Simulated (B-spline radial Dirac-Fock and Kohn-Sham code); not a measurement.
Th⁵¹⁺: eigenvalues, ΔSCF and the reference

System: thorium as Th⁵¹⁺ in the configuration [Kr] 4d3.

The density-functional columns are spherical, spin-unpolarised Dirac-Kohn-Sham results without Breit or QED terms: −ε is minus the orbital energy of the initial state and ΔSCF the difference of two total energies. The reference in the last column comes from Dirac-Fock (average of configuration) total-energy differences with a finite nucleus, the Breit interaction including its frequency dependence, and self-energy and vacuum-polarisation corrections. All numbers are from a B-spline atomic structure program, in eV; a selection of levels is shown. For the 1s level of heavy atoms much of the gap between ΔSCF and the reference is the Breit and QED part, -684.1 eV here; for other levels the error of the functional can be larger.

```
     level    LDA −ε  LDA ΔSCF  Dirac-Fock
    K (1s)  112232.8  113011.6    112333.7
   L1 (2s)   22946.4   23123.3     23160.1
L2 (2p1/2)   22234.8   22456.0     22379.2
L3 (2p3/2)   18802.3   18983.4     18982.6
   M1 (3s)    7642.1    7714.5      7775.3
M2 (3p1/2)    7322.5    7399.4      7430.8
M3 (3p3/2)    6514.2    6583.5      6621.2
M4 (3d3/2)    6007.9    6087.7      6085.7
M5 (3d5/2)    5840.3    5917.6      5920.9
   N1 (4s)    3533.5    3571.3      3588.2
N2 (4p1/2)    3391.3    3429.7      3426.0
N3 (4p3/2)    3126.7    3162.3      3164.0
 N4,5 (4d)    2873.3    2909.9      2905.1
```

Values without a named source are computed, but for edge energies of neutral atoms, which are taken from tables.
